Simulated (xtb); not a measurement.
F3Hf, doublet, geometry from GFN2-xTB (such geometries of metal compounds can be far from the true shape) (the multiplicity is a formal guess), atoms displaced at random by about 0.06 Å a coordinate; xtb 6.7.1 with GFN2-xTB.

Starting point, a job that works:

xtb was given this input:
```
$ xtb mol.xyz --gfn 2 --chrg 0 --uhf 1 --opt --json

# file mol.xyz
4

Hf     0.11104269     0.08189733     0.05840037
F      1.74196951    -0.47230058    -0.24875285
F     -0.86781572    -0.55992863     1.49789764
F     -0.83871984     0.44946477    -1.38888138
```

It converges to -15.84814 Eh.

Edit:
```diff
-$ xtb mol.xyz --gfn 2 --chrg 0 --uhf 1 --opt --json
+$ xtb mol.xyz --gfn 3 --chrg 0 --uhf 1 --opt --json
```

Question: Predict the outcome of the edited job.

Answer: --gfn 3 names no method. The program accepts it and gives the same energy as the correct input, -15.84814 Eh, so here the slip does no harm.

Edit:
```diff
-$ xtb mol.xyz --gfn 2 --chrg 0 --uhf 1 --opt --json
+$ xtb mol.xyz --gfn 2 --chrg 0 --uhf 1 --opt --charge=0 --json
```

Question: Predict the outcome of the edited job.

Answer: An option is misspelt. The program ignores the option; the run is otherwise unchanged.

Edit:
```diff
-$ xtb mol.xyz --gfn 2 --chrg 0 --uhf 1 --opt --json
+$ xtb mol.xyz --gfn 2 --chrg 0 --uhf 1 --opt --iterations 3 --json
```

Question: Predict the outcome of the edited job.

Answer: --iterations 3 is too few SCF cycles. The run doesn't converge: `-1- scf: Self consistent charge iterator did not converge`.
